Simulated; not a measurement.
Reactions of C$_{2}$H$_{9}$BN$_{2}$ (`CN(C)BN`).

Program: an electronic-structure code. Geometries: PBE0-D4/def2-TZVP. ΔE: electronic, gas phase. CCSD(T)/CBS adds triple-zeta CCSD(T) − MP2 to the extrapolated MP2 energy (def2 sets, frozen cores). This one scheme is used for every species. For Ge, Se outer-core shells are correlated without core-valence functions, which leaves a few kJ/mol of doubt a bond. Scalar relativity is left out up to krypton. Each species was taken in one conformer, which may not be the lowest.

Task: Order these by ΔE at CCSD(T)/CBS, lowest first. (Estimate.)
A. `CN(C)BN` + `[OH][Zn][O][SiH3]` → `C[O][Zn][O][SiH3]` + `CNBN`
B. `CN(C)BN` + `CB(F)[SeH]` → `C[Se]B(C)F` + `CNBN`
C. `CN(C)BN` + H–F → `NBF` + `CNC`
D. `CN(C)BN` + H₂S → `NBS` + `CNC`
E. `CN(C)BN` + `C[NH][GeH3]` → `CNBN` + `C[N](C)[GeH3]`

Result: C (-32.1 kJ/mol), B (-18.8 kJ/mol), E (+2.6 kJ/mol), D (+33.7 kJ/mol), A (+45.0 kJ/mol).

Largest T1 diagnostic: 0.016, for `[OH][Zn][O][SiH3]`.

Wall times of runs on species here: PBE0-D4/def2-TZVP vibrational analysis (13 runs), 1.2 s to 5.4 min each. They ran on 2 to 4 threads of various AMD EPYC and Arm Neoverse processors (where recorded), plus one NVIDIA H100 GPU for one of the runs. Some shared hosts and GPUs; development build.
